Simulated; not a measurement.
Reaction (formal exchange of groups at the Al–C bond): `C#[C][AlH][OH]` + `C[SiH](F)S` → `C[SiH](S)[AlH][OH]` + `C#CF`

Isolated molecules relaxed with PBE0-D4/def2-TZVP; ΔE leaves out vibrations. CCSD(T)/CBS adds triple-zeta CCSD(T) − MP2 to the extrapolated MP2 energy (def2 sets, frozen cores). This one scheme is used for every species. Functionals use def2-TZVPP. Each species was taken in one conformer, which may not be the lowest. Close contacts that the SMILES don't draw, and that count in the energies: Al···S 2.63 Å in `C[SiH](S)[AlH][OH]`.

```csv
level,ΔE (kJ/mol),difference from CCSD(T)/CBS
PBE-D4,305.6,-58.0
r2SCAN-D4,341.6,-22.0
PBE0-D4,320.3,-43.3
B2PLYP,363.5,-0.1
PBE,309.7,-53.9
HF/def2-TZVPP,394.5,30.9
MP2/def2-TZVPP,371.7,8.1
SCS-MP2/def2-TZVPP,373.5,9.9
SCS-MP2/def2-QZVPP,378.1,14.5
MP2/CBS(def2),377.5,13.9
CCSD(T)/CBS,363.6,0
```

Largest T1 diagnostic among the species: 0.014.

From PBE to PBE0 (25 % exact exchange), in def2-TZVPP and without D4, ΔE moves by +14.3 kJ/mol. The D4 term adds −6.6 kJ/mol with B3LYP and −3.8 kJ/mol with PBE0; it sums over pairs of atoms, weighted by their polarisabilities, and B3LYP, whose exchange is more repulsive, gets the larger term. In def2-TZVPP, CCSD(T) changes the Hartree–Fock value by −36.7 kJ/mol (the triples alone add −6.2 kJ/mol) and MP2 changes it by −22.8 kJ/mol.

B3LYP here is the variant with VWN-RPA as its local correlation; programs differ in this.

CCSD(T)/CBS has its own doubt, a few kJ/mol and more with outer-core shells, so smaller differences from it don't rank the levels.

Wall times of runs on species here (4 to 12 atoms): PBE-D4/def2-TZVPP single point (4 runs), 1.2 to 3.4 s each on 2 to 4 threads; PBE0-D4/def2-TZVP vibrational analysis (3 runs), 20 s to 2.2 min each on 2 threads. They ran on various AMD EPYC, Arm Neoverse and Intel Xeon processors (where recorded). Some hosts were shared, so the times are rough. The program was a development build.
